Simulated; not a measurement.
Species: the tin ion Sn3+. Configuration: [Kr] 4d9 5s1 5p1 (not the ground configuration).

All-electron calculation, scalar-relativistic Kohn-Sham, B86b exchange with PBE correlation, spin-polarised, spherical densities, finite nucleus; open shells are filled with parallel spins first (spin-orbit coupling, left out, can overturn this in heavy ions); Fermi nuclear charge, rms radius 4.6519 fm. Program: a radial shooting solver on a logarithmic mesh with Libxc functionals.

Energy parts (eV):
| part | energy |
|---|---|
| total | -168024.406 |
| kinetic | 175427.944 |
| electron-nucleus | -404554.704 |
| Hartree | 65572.940 |
| exchange-correlation | -4470.586 |

Orbitals (lengths in bohr, moments of r in powers of bohr; r(90%) holds 90 % of the orbital's charge):
\begin{tabular}{lrrrr}
orbital & occ. & eigenvalue (eV) & <1/r> & r(90%) \\ \hline
1s up & 1 & -29054.45 & 53.08 & 0.0522 \\
1s down & 1 & -29054.36 & 53.08 & 0.0522 \\
2s up & 1 & -4419.159 & 12.11 & 0.194 \\
2s down & 1 & -4418.849 & 12.12 & 0.194 \\
2p up & 3 & -3971.096 & 11.65 & 0.178 \\
2p down & 3 & -3970.833 & 11.65 & 0.178 \\
3s up & 1 & -883.7217 & 4.303 & 0.499 \\
3s down & 1 & -883.5163 & 4.303 & 0.499 \\
3p up & 3 & -737.3002 & 4.096 & 0.507 \\
3p down & 3 & -737.0697 & 4.096 & 0.507 \\
3d up & 5 & -511.9512 & 3.866 & 0.496 \\
3d down & 5 & -511.6393 & 3.866 & 0.495 \\
4s up & 1 & -171.5973 & 1.703 & 1.18 \\
4s down & 1 & -170.4657 & 1.704 & 1.18 \\
4p up & 3 & -127.0645 & 1.551 & 1.29 \\
4p down & 3 & -125.8847 & 1.553 & 1.29 \\
4d up & 5 & -62.1653 & 1.255 & 1.62 \\
4d down & 4 & -60.7863 & 1.263 & 1.61 \\
5s up & 1 & -39.8749 & 0.6331 & 2.93 \\
5s down & 0 & -37.4273 & 0.6360 & 2.93 \\
5p up & 1 & -30.0275 & 0.5425 & 3.41 \\
5p down & 0 & -27.5494 & 0.5417 & 3.43 \\
6s up & 0 & -16.1336 & 0.3075 & 5.95 \\
4f up & 0 & -11.9599 & 0.3873 & 5.24 \\
\end{tabular}

The highest occupied level is 5p up at -30.028 eV. The configuration is held as typed, so some empty levels lie below it. Summed over all electrons, <r^2> = 31.83 bohr^2, which gives a Langevin (diamagnetic) susceptibility term of -25.2 x 10^-6 cm^3/mol. The electron density at the nucleus is 1.966e+05 e/bohr^3 (large components only). The spin density at the nucleus is 56.91 e/bohr^3 (1s 0.07, 2s -0.49, 3s 0.21, 4s -0.57, 5s 57.70).

Time and hardware: the run behind this took 0.29 s of wall time on one thread (processor not recorded).
